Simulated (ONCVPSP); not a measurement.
**Pseudopotential generation for Sc: ONCV, PBE, scalar-relativistic.**

ONCVPSP 4.0.1 was run on this input:

```
# ATOM AND REFERENCE CONFIGURATION
# atsym  z   nc   nv     iexc    psfile
  Sc 21.00    3    4        4      upf
#
#   n    l    f
    1    0    2.00
    2    0    2.00
    2    1    6.00
    3    0    2.00
    3    1    6.00
    3    2    1.50
    4    0    1.50
#
# PSEUDOPOTENTIAL AND OPTIMIZATION
# lmax
    2
#
#   l,   rc,      ep,       ncon, nbas, qcut
    0    1.75    0.00    4    7    7.40
    1    1.65    0.00    4    8    6.60
    2    2.70    0.00    5   10    5.40
#
# LOCAL POTENTIAL
# lloc, lpopt,  rc(5),   dvloc0
    4    3    1.25    3.00
#
# VANDERBILT-KLEINMAN-BYLANDER PROJECTORs
# l, nproj, debl
    0    2    0.60
    1    2    1.90
    2    2    1.10
#
# MODEL CORE CHARGE
# icmod, fcfact, rcfact
    3    3.50    1.55
#
# LOG DERIVATIVE ANALYSIS
# epsh1, epsh2, depsh
   -3.00    5.00    0.02
#
# OUTPUT GRID
# rlmax, drl
    6.00    0.01
#
# TEST CONFIGURATIONS
# ncnf
    4
# nvcnf
#   n    l    f
    4
    3    0    2.00
    3    1    6.00
    3    2    1.00
    4    0    2.00
#
    4
    3    0    2.00
    3    1    6.00
    3    2    1.00
    4    0    1.00
#
    4
    3    0    2.00
    3    1    6.00
    3    2    1.00
    4    0    0.00
#
    4
    3    0    2.00
    3    1    6.00
    3    2    0.00
    4    0    2.00
#
```

Command:

```bash
oncvpsp.x < Sc.dat > Sc.out
```

Resulting log (shortened: citation, most of the input echo, consistency checks and plot data are left out):

```
ONCVPSP  (Optimized Norm-Conservinng Vanderbilt PSeudopotential)
scalar-relativistic version 4.0.1

#   n    l    f        energy (Ha)
    1    0    2.00    -1.6153597E+02
    2    0    2.00    -1.7358696E+01
    2    1    6.00    -1.4196798E+01
    3    0    2.00    -1.9594441E+00
    3    1    6.00    -1.1758557E+00
    3    2    1.50    -7.6532366E-02
    4    0    1.50    -1.3967986E-01

Reference configufation results
  iterations    27
  all-electron total energy (Ha)   -7.64031405D+02

Begin loop to  construct optimized pseudo wave functions
and semi-local pseudopoentials for all angular momenta

Calculating optimized projector #   1

 for l=   0

    Fraction of norm inside rc  0.936535
    Optimizing pswf for qcut=   7.40 a_B^-1,  ecut=  27.41 Ha
    Residual kinetic energy error=  4.07D-07 Ha

    Energy error per electron        Cutoff
         Ha          eV             Ha
         0.01000     0.27211       11.08
         0.00100     0.02721       16.78
         0.00010     0.00272       20.76
         0.00001     0.00027       23.66

Calculating optimized projector #   2

 for l=   0

    Fraction of norm inside rc  0.040014
    Optimizing pswf for qcut=   7.40 a_B^-1,  ecut=  27.41 Ha
    Residual kinetic energy error=  4.68D-07 Ha

    Energy error per electron        Cutoff
         Ha          eV             Ha
         0.01000     0.27211        3.74
         0.00100     0.02721       13.64
         0.00010     0.00272       19.21
         0.00001     0.00027       23.17

   Wellstate for l =  1  n =  5
     eigenvalue =   0.7241
     asymptotic potential =   1.2241
     half-point radius =  5.4754

Calculating optimized projector #   1

 for l=   1

    Fraction of norm inside rc  0.849691
    Optimizing pswf for qcut=   6.60 a_B^-1,  ecut=  21.76 Ha
    Residual kinetic energy error=  1.76D-05 Ha

    Energy error per electron        Cutoff
         Ha          eV             Ha
         0.01000     0.27211       12.72
         0.00100     0.02721       16.36
         0.00010     0.00272       19.51
         0.00001     0.00027       24.62

Calculating optimized projector #   2

 for l=   1

    Fraction of norm inside rc  0.054224
    Optimizing pswf for qcut=   6.60 a_B^-1,  ecut=  21.76 Ha
    Residual kinetic energy error=  6.02D-06 Ha

    Energy error per electron        Cutoff
         Ha          eV             Ha
         0.01000     0.27211       10.30
         0.00100     0.02721       14.60
         0.00010     0.00272       18.24
         0.00001     0.00027       21.21

   Wellstate for l =  2  n =  5
     eigenvalue =   1.0235
     asymptotic potential =   1.5235
     half-point radius =  5.4306

Calculating optimized projector #   1

 for l=   2

    Fraction of norm inside rc  0.752723
    Optimizing pswf for qcut=   5.40 a_B^-1,  ecut=  14.59 Ha
    Residual kinetic energy error=  5.67D-05 Ha

    Energy error per electron        Cutoff
         Ha          eV             Ha
         0.01000     0.27211       10.15
         0.00100     0.02721       12.29
         0.00010     0.00272       14.33
         0.00001     0.00027       43.73

Calculating optimized projector #   2

 for l=   2

    Fraction of norm inside rc  0.246813
    Optimizing pswf for qcut=   5.40 a_B^-1,  ecut=  14.59 Ha
    Residual kinetic energy error=  6.41D-04 Ha

    Energy error per electron        Cutoff
         Ha          eV             Ha
         0.01000     0.27211       11.51
         0.00100     0.02721       14.18
         0.00010     0.00272       37.93
         0.00001     0.00027       62.12

Construct Vanderbilt / Kleinmman-Bylander projectors

B matrix Hermiticity error, ll=   0
   1   2    9.5771E-05

  Orthonormal projector coefficients  2.8691E+00 -2.2650E-01

B matrix Hermiticity error, ll=   1
   1   2   -1.1648E-04

  Orthonormal projector coefficients -1.4217E+00  3.4734E-01

B matrix Hermiticity error, ll=   2
   1   2   -3.9268E-05

  Orthonormal projector coefficients -2.2636E+00 -8.9841E-01

Model core correction analysis
  based on d2Exc/dn_idn_j

d2excae - all-electron derivatives

   -4.078175D-02   -3.690547D-02   -1.975621D-02   -2.096825D-03
   -3.690592D-02   -3.475856D-02   -2.028038D-02   -2.655879D-03
   -1.975670D-02   -2.028071D-02   -1.959348D-02   -1.306470D-02
   -2.096263D-03   -2.654874D-03   -1.305849D-02   -3.091284D-02

d2excps - pseudofunction derivatives with no core correction

   -4.578782D-02   -3.860030D-02   -1.711456D-02   -2.566397D-03
   -3.860122D-02   -3.667571D-02   -1.953964D-02   -2.794844D-03
   -1.711433D-02   -1.953948D-02   -2.301534D-02   -1.279484D-02
   -2.566217D-03   -2.793928D-03   -1.278883D-02   -3.082144D-02

rms 2nd derivative error    1.966663E-03

rmatch, rhocmatch    0.5783   12.1660

Teter function model core charge with specified parameters

d2excps - pseudofunction derivatives with core correction

   -3.676833D-02   -3.441173D-02   -1.693474D-02   -1.926875D-03
   -3.441171D-02   -3.387078D-02   -1.948893D-02   -2.492313D-03
   -1.693454D-02   -1.948882D-02   -2.316867D-02   -1.276515D-02
   -1.926315D-03   -2.491365D-03   -1.275915D-02   -3.077766D-02

rms 2nd derivative error    1.930109E-03

Pseudoatom total energy  -46.479481

Diagnostic tests using Vanderbilt-Kleinman-Bylander pseudopotentials
  1 or more projectors used as specified by nproj input data

   l    rcore       rmatch      e in        delta e   norm test  slope test

   0   1.7594081   1.8128275  -1.9594441   0.0000001   1.0001269   1.0001211
   0   1.7594081   1.8128275  -0.1396799   0.0000015   1.0000204   1.0000180

   1   1.6572452   1.7075628  -1.1758557   0.0000029   1.0000798   1.0000935
   1   1.6572452   1.7075628   0.7241443   0.0000251   1.0001792   1.0001792

   2   2.7065820   2.7887597  -0.0765324  -0.0000000   1.0000298   1.0000306
   2   2.7065820   2.7887597   1.0234676   0.0000073   1.0000471   1.0000471

 Testing for bound ghosts
   n   l    E NL Schr. Eq   E Basis Diag.   E Cutoff

   1   0       -1.959444       -1.959437     61.35
   2   0       -0.139678       -0.058648     61.35

   2   1       -1.175853       -1.175793    110.43

   3   2       -0.076532       -0.075286     75.65

 Testing for highly-localized positive-energy ghosts
       l    <radius>/rc     E Basis Diag.   E Cutoff

Test configuration 0

   n   l     f        eae           eps        diff
   1   0  2.0000 -161.53596804
   2   0  2.0000  -17.35869573
   2   1  6.0000  -14.19679801
   3   0  2.0000   -1.95944408   -1.95944396    1.23D-07
   3   1  6.0000   -1.17585569   -1.17585278    2.91D-06
   3   2  1.5000   -0.07653237   -0.07653240   -3.16D-08
   4   0  1.5000   -0.13967986   -0.13967834    1.53D-06

    Total energies and differences
      AE_ref= -7.64031405D+02  AE_tst= -7.64031405D+02  dif=  0.00D+00
      PS_ref= -4.64794811D+01  PS_tst= -4.64794811D+01  dif= -1.99D-13
      PSP excitation error=  1.99D-13

Test configuration 1

   n   l     f        eae           eps        diff
   1   0  2.0000 -161.59672778
   2   0  2.0000  -17.43126625
   2   1  6.0000  -14.26828191
   3   0  2.0000   -2.02264824   -2.01690437    5.74D-03
   3   1  6.0000   -1.23568018   -1.23128325    4.40D-03
   3   2  1.0000   -0.11882432   -0.11474063    4.08D-03
   4   0  2.0000   -0.15372740   -0.15407984   -3.52D-04

    Total energies and differences
      AE_ref= -7.64031405D+02  AE_tst= -7.64056381D+02  dif= -2.50D-02
      PS_ref= -4.64794811D+01  PS_tst= -4.65054300D+01  dif= -2.59D-02
      PSP excitation error=  9.73D-04

Test configuration 2

   n   l     f        eae           eps        diff
   1   0  2.0000 -161.85843306
   2   0  2.0000  -17.68871219
   2   1  6.0000  -14.52609926
   3   0  2.0000   -2.27982166   -2.27533523    4.49D-03
   3   1  6.0000   -1.49277546   -1.48910845    3.67D-03
   3   2  1.0000   -0.36630113   -0.36213205    4.17D-03
   4   0  1.0000   -0.35748841   -0.35775714   -2.69D-04

    Total energies and differences
      AE_ref= -7.64031405D+02  AE_tst= -7.63802925D+02  dif=  2.28D-01
      PS_ref= -4.64794811D+01  PS_tst= -4.62516667D+01  dif=  2.28D-01
      PSP excitation error=  6.66D-04

Test configuration 3

   n   l     f        eae           eps        diff
   1   0  2.0000 -162.17493495
   2   0  2.0000  -17.99960394
   2   1  6.0000  -14.83746569
   3   0  2.0000   -2.58722222   -2.58491852    2.30D-03
   3   1  6.0000   -1.79893168   -1.79670065    2.23D-03
   3   2  1.0000   -0.65823575   -0.65393672    4.30D-03

    Total energies and differences
      AE_ref= -7.64031405D+02  AE_tst= -7.63333718D+02  dif=  6.98D-01
      PS_ref= -4.64794811D+01  PS_tst= -4.57820573D+01  dif=  6.97D-01
      PSP excitation error=  2.63D-04

Test configuration 4

   n   l     f        eae           eps        diff
   1   0  2.0000 -162.06663137
   2   0  2.0000  -17.93354942
   2   1  6.0000  -14.76772989
   3   0  2.0000   -2.48207026   -2.44699791    3.51D-02
   3   1  6.0000   -1.68447811   -1.65450057    3.00D-02
   4   0  2.0000   -0.41543460   -0.41398028    1.45D-03

    Total energies and differences
      AE_ref= -7.64031405D+02  AE_tst= -7.63748372D+02  dif=  2.83D-01
      PS_ref= -4.64794811D+01  PS_tst= -4.62131185D+01  dif=  2.66D-01
      PSP excitation error=  1.67D-02
```

The run took about 3.6 s on one core of a shared server CPU.
